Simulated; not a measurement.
A structure relaxed at PBE0-D4/def2-TZVP, charge 0, multiplicity 1:

```xyz
11

C    -0.364    0.473   -2.120
C    -0.331    0.193   -0.821
Si    0.974    0.512    0.495
Si   -0.343   -0.945    1.742
S    -1.650   -0.651    0.040
H     0.461    0.999   -2.588
H    -1.198    0.198   -2.758
H     0.948    1.917    0.986
H     2.368    0.165    0.107
H     0.096   -2.357    1.898
H    -0.961   -0.503    3.019
```

Q: Give its formula and SMILES.

A: C2H6SSi2, `C=C1[SiH2][SiH2]S1`.

Q: Summarise the bond lengths by kind.

A: 1 × C–C 1.329 Å; 2 × C–H 1.085 to 1.086 Å; 1 × C–Si 1.882 Å; 1 × C–S 1.787 Å; 1 × Si–Si 2.327 Å; 4 × H–Si 1.486 to 1.488 Å; 1 × S–Si 2.166 Å.

Results of the Gaussian-basis code of the program.

Wall time of a run on this molecule (11 atoms): PBE0-D4/def2-TZVP relaxation, 66 s. It ran on 4 threads of Arm Neoverse V1. The host was shared, and the program was a development build.
